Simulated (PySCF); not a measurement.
## What settings do to a single point of [La(NH3)]3+

The sound run of [La(NH3)]3+ (singlet) uses PySCF 2.14.0, RKS PBE, La lcecp-1-SVP with ECP46, N def2-SVP, H def2-SVP; non-relativistic Hamiltonian with scalar-relativistic core potentials where named; density fitting; no spin-orbit coupling, grid (50, 194), threshold 1e-8 Eh and 55 cycles, at the relaxed geometry:

```xyz
5

La    0.0000    0.0000   -0.2237
N     0.0000    0.0000    2.2622
H     0.9488    0.0000    2.7222
H    -0.4744    0.8217    2.7222
H    -0.4744   -0.8217    2.7222
```

There La1 has a Mulliken charge of 2.48 e and the dipole about the centre of mass is 3.43 D. Each run below changes one thing and starts from free metal ions and neutral atoms unless it says otherwise; with 55 cycles, smearing, a level shift and second-order steps follow where DIIS fails, and their cycles count. Energy shifts count from the sound run. On f atoms grids over 110 angular points are at least (60, 302).

```
                change        outcome  cycles  energy shift (eV)  largest force component (eV/Å)  charge on La1 (e)  dipole about the centre of mass (D)
         cycle limit 8  not converged       8                  –                               –                  –                                    –
       threshold 0.001      converged      11             0.0038                            0.13               2.47                                 3.54
all coordinates × 0.94      converged      10               0.37                            2.63               2.46                                 3.39
```

(1) How does the run with this change end: start from the bare core Hamiltonian, limit 91 cycles?

Forces carry noise of the integration grid, about 0.01 to 0.03 eV/Å.

No frequency check is given that shows the relaxed geometry to be a minimum.

Answers

(1) outcome converged, cycles 15, energy shift (eV) 0.0000, largest force component (eV/Å) 0.01, charge on La1 (e) 2.48, dipole about the centre of mass (D) 3.43.

The PySCF run behind this (5 atoms in its input) took 10 s of wall time on 2 threads of Arm Neoverse V1. The host was shared, so the time is rough.
